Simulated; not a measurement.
`C[O][SnH]([OH])[Br]` → HBr + `C[O][Sn][OH]`  (stannylene formation by 1,1-elimination)

Isolated molecules relaxed with PBE0-D4/def2-TZVP; ΔE leaves out vibrations. CCSD(T)/CBS adds triple-zeta CCSD(T) − MP2 to the extrapolated MP2 energy (def2 sets, frozen cores). Functionals use def2-TZVPP. B3LYP here is the variant with VWN-RPA as its local correlation; programs differ in this. def2 core potentials past Kr. For Br, Sn outer-core shells are correlated without core-valence functions, which leaves a few kJ/mol of doubt a bond. Scalar relativity is left out up to krypton. One conformer a species, not always the lowest.

| level | ΔE (kJ/mol) | difference from CCSD(T)/CBS |
| --- | --- | --- |
| PBE-D4 | 44.3 | -22.9 |
| r2SCAN-D4 | 63.2 | -4.0 |
| PBE0-D4 | 64.9 | -2.3 |
| B3LYP-D4 | 40.4 | -26.8 |
| ωB97X-V | 70.7 | 3.5 |
| ωB97M-V | 60.4 | -6.8 |
| B2PLYP | 43.2 | -24.0 |
| PBE | 37.6 | -29.6 |
| r2SCAN | 61.3 | -5.9 |
| PBE0 | 58.8 | -8.4 |
| B3LYP | 29.7 | -37.5 |
| HF/def2-TZVPP | 73.8 | 6.6 |
| MP2/def2-TZVPP | 59.7 | -7.5 |
| SCS-MP2/def2-TZVPP | 54.8 | -12.4 |
| CCSD/def2-TZVPP | 61.4 | -5.8 |
| CCSD(T)/def2-TZVPP | 62.3 | -4.9 |
| HF/def2-QZVPP | 73.9 | 6.7 |
| MP2/def2-QZVPP | 62.5 | -4.7 |
| SCS-MP2/def2-QZVPP | 58.6 | -8.6 |
| HF/CBS(def2) | 73.9 | 6.7 |
| MP2/CBS(def2) | 64.6 | -2.6 |
| CCSD/CBS(def2) | 66.4 | -0.8 |
| CCSD(T)/CBS | 67.2 | 0 |

Largest T1 diagnostic among the species: 0.017.

In def2-TZVPP, CCSD(T) changes the Hartree–Fock value by −11.6 kJ/mol (the triples alone add +0.9 kJ/mol) and MP2 changes it by −14.2 kJ/mol. The D4 term adds +10.8 kJ/mol with B3LYP and +6.1 kJ/mol with PBE0; it sums over pairs of atoms, weighted by their polarisabilities, and B3LYP, whose exchange is more repulsive, gets the larger term. From PBE to PBE0 (25 % exact exchange), in def2-TZVPP and without D4, ΔE moves by +21.2 kJ/mol.

CCSD(T)/CBS has its own doubt, a few kJ/mol and more with outer-core shells, so smaller differences from it don't rank the levels.

Wall-clock times of runs on species here (2 to 10 atoms): PBE-D4/def2-TZVPP single point (3 runs), 0.55 to 5 s each on 2 threads; r2SCAN-D4/def2-TZVPP single point (3 runs), 1.1 to 8.5 s each on 2 threads; B97M-V/def2-TZVPP single point (2 runs), 1.4 to 8 s each on 2 threads; wB97X-V/def2-TZVPP single point (3 runs), 1.1 to 15 s each on 2 threads; CCSD(T)/def2-QZVPP single point (2 runs), 6.5 to 24 s each on 2 threads, plus one NVIDIA H100 GPU for one of the runs; PBE0-D4/def2-TZVP vibrational analysis (2 runs), 3.5 s to 2 min each on 2 threads. The processor was AMD EPYC 7R13. The hosts and some GPUs were shared, and the program was a development build.
